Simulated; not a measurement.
AlH2(CF3) (CH2AlF3) was relaxed with PBE-D4 (def2-SVP) in these states: charge +1 doublet, neutral singlet. The geometries follow in no particular order.

A:

```tsv
atom	x (Å)	y (Å)	z (Å)
Al1	-0.903	1.063	0.297
H2	0.083	2.157	0.862
H3	-2.278	0.465	-0.195
C4	0.617	-0.754	-0.166
F5	1.578	-0.692	0.715
F6	0.973	-0.375	-1.377
F7	-0.069	-1.864	-0.135
```

B:

Cartesian coordinates in Å:
```
Al 0.269 -0.670 -0.921
H 0.615 -2.199 -0.636
H 0.158 -0.019 -2.372
C -0.148 0.508 0.677
F 0.530 0.176 1.812
F -1.487 0.365 0.968
F 0.063 1.838 0.472
```

**Question.** Judge from the bond lengths which geometry belongs to which state (an estimate).

**Answer.** A is the charge +1 doublet (Al1–C4 2.413 Å, C4–F6 1.318 Å, C4–F5 1.306 Å); B is the neutral singlet (Al1–C4 2.028 Å, C4–F6 1.377 Å, C4–F5 1.363 Å).

Timing: of two timed runs behind this (PBE-D4/def2-SVP relaxation; inputs of 7 atoms), the shorter took 12 s of wall time and the longer 13 s, on 4 threads of Intel Xeon Platinum 8259CL. The hosts were shared, and the program was a development build.
